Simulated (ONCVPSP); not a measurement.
Scattering properties, ONCV potential for scandium

ONCVPSP 4.0.1 input, shortened (lines: element, Z, core and valence counts, functional; n l f; lmax; l rc ep ncon nbas qcut; lloc lpopt rc5 dvloc0; l nproj debl; icmod fcfact rcfact), PBEsol, scalar-relativistic:

```
  Sc 21.00    5    2  -116133      upf
    1    0    2.00
    2    0    2.00
    2    1    6.00
    3    0    2.00
    3    1    6.00
    3    2    1.00
    4    0    1.50
    2
    0    3.00    0.00    4    8    2.10
    1    3.05    0.33    4    8    2.60
    2    2.15    0.00    3    8    7.50
    4    1    1.85    6.00
    0    2    3.00
    1    2    2.00
    2    3    1.40
    0    0.00    0.00
```

In the p channel the program set the typed energies aside and used 0.050, 2.050 Ha.

The phase is arctan(r·R′/R) of the radial function R(r), unwrapped; energies in Ha, scanned from -2 to 5 Ha. A pole is an energy at which the radial function vanishes at the test radius. The pseudo phase is shifted by a multiple of π to meet the all-electron one at the reference energy, and phase errors are pseudo minus all-electron; the curves can meet again beyond the range given. Levels narrower than the energy grid can be missing from the lists of poles.

| channel | radius (bohr) | reference energy (Ha) | poles, all-electron | poles, pseudo | unbroken range about the reference energy with phases within 0.05 rad | phase error 1 Ha above the reference energy (rad) |
| --- | --- | --- | --- | --- | --- | --- |
| s | 3.05 | -0.25 | 0.56, 3.67 | 0.52, 3.40 | below 1.2 | -0.016 |
| p | 3.09 | 0.05 | -1.34, 0.89, 3.90 | 0.87, 3.35 | -1.2 to 3.2 | -0.006 |
| d | 2.18 | -0.24 | 0.11, 3.58 | 0.11, 3.58 | the whole range | -0.000 |

Phases in the s channel:

```csv
E (Ha),all-electron,pseudo
-1.98,1.354,1.338
-1.62,1.303,1.296
-1.26,1.229,1.222
-0.90,1.068,1.060
-0.54,0.467,0.458
-0.18,-1.001,-1.002
0.18,-1.416,-1.421
0.54,-1.565,-1.576
0.90,-1.673,-1.695
1.26,-1.821,-1.877
1.62,-2.308,-2.600
1.98,-4.055,-4.164
2.34,-4.468,-4.478
2.70,-4.586,-4.586
3.06,-4.647,-4.651
3.42,-4.688,-4.718
3.78,-4.722,-5.658
4.14,-4.757,-7.760
4.50,-4.798,-7.815
4.86,-4.864,-7.843
```

Timing: the ONCVPSP run behind this needed 3.8 s on one thread (processor not recorded).
